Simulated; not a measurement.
Po LIV, 31 electrons, occupied as [Ar] 3d10 4s2 4p1.

Method: Dirac Kohn-Sham, PBE, spin-unpolarised, spherical densities, point nucleus; open shells are shared between the two j in proportion to 2j + 1; computed with a radial shooting solver on a logarithmic mesh with Libxc functionals.

Energy parts (eV):
total: -546368.32
kinetic: 651250.34
electron-nucleus: -1286375.85
Hartree: 96690.69
exchange-correlation: -7933.50

Orbitals (lengths in bohr, moments of r in powers of bohr):
| orbital | occ. | eigenvalue (eV) | <1/r> |
|---|---|---|---|
| 1s1/2 | 2 | -96106.56 | 105.4 |
| 2s1/2 | 2 | -19731.71 | 26.22 |
| 2p1/2 | 2 | -19091.42 | 26.13 |
| 2p3/2 | 4 | -16623.86 | 20.56 |
| 3s1/2 | 2 | -6869.341 | 9.787 |
| 3p1/2 | 2 | -6588.520 | 9.686 |
| 3p3/2 | 4 | -6010.068 | 8.233 |
| 3d3/2 | 4 | -5567.295 | 8.113 |
| 3d5/2 | 6 | -5443.134 | 7.795 |
| 4s1/2 | 2 | -3365.497 | 4.771 |
| 4p1/2 | 0.333333 | -3243.223 | 4.699 |
| 4p3/2 | 0.666667 | -3044.485 | 4.192 |

The highest occupied level is 4p3/2 at -3044.5 eV. For comparison, the ionisation energy in NIST's Atomic Spectra Database is 3268 eV (theoretical). In exact Kohn-Sham theory the highest level is minus the ionisation energy; the functional's error, spin-orbit coupling or QED terms that a run lacks, the filling of open shells and the uncertainty of a tabulated value can all part the two.

Beside tabulated values, note that spin-unpolarised runs miss the spin-polarisation part of the exchange energy of open shells.

Time and hardware: the run behind this took 0.14 s (wall time) on one thread (processor not recorded).
